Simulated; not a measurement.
Isolated molecules relaxed with PBE0-D4/def2-TZVP; ΔE leaves out vibrations. CBS: MP2 limit from def2 TZ/QZ plus the TZ coupled-cluster correction, frozen cores. This one scheme is used for every species. Functionals use def2-TZVPP. B3LYP here is the variant with VWN-RPA as its local correlation; programs differ in this. HSE06 is defined as in plane-wave codes. For Se outer-core shells are correlated without core-valence functions, which leaves a few kJ/mol of doubt a bond. Scalar relativity is left out up to krypton. Each species was taken in one conformer, which may not be the lowest.

Consider the formal hydrolysis of a C–S bond: `FC(S)=[Se]` + H₂O → `OC(F)=[Se]` + H₂S.

```csv
level,ΔE (kJ/mol),difference from CCSD(T)/CBS
revPBE-D4,-13.2,1.1
B3LYP-D4,-20.5,-6.2
ωB97X-V,-33.1,-18.8
revPBE,-18.5,-4.2
r2SCAN,-24.2,-9.9
HSE06,-26.0,-11.7
LC-ωPBE,-36.0,-21.7
HF/def2-TZVPP,-53.1,-38.8
CCSD(T)/def2-TZVPP,-23.0,-8.7
SCS-MP2/def2-QZVPP,-13.1,1.2
CCSD(T)/CBS,-14.3,0
```

Largest T1 diagnostic among the species: 0.016.

From r2SCAN to r2SCAN0 (25 % exact exchange), in def2-TZVPP and without D4, ΔE moves by −4.9 kJ/mol. Leaving LDA and LC-ωPBE aside and taking each functional with its dispersion term where it has one, the values spread over 19.9 kJ/mol, from ωB97X-V to revPBE-D4. LDA lies −7.0 kJ/mol from PBE without D4. At CCSD(T), def2-SVP lies −32.3 kJ/mol from the extrapolated value and def2-TZVPP −8.7 kJ/mol.

CCSD(T)/CBS has its own doubt, a few kJ/mol and more with outer-core shells, so smaller differences from it don't rank the levels.

Wall-clock times of runs on species here (3 to 5 atoms): revPBE-D4/def2-TZVPP single point (4 runs), 0.15 to 3.3 s each; CCSD(T)/def2-SVP single point (4 runs), 0.15 to 6.5 s each; CCSD(T)/def2-QZVPP single point (2 runs), 1.4 to 8 s each; PBE0-D4/def2-TZVP vibrational analysis (4 runs), 0.8 s to 2.2 min each. They ran on 2 threads of Arm Neoverse N1 or Arm Neoverse V1 (where recorded). Some hosts were shared, so the times are rough. The program was a development build.
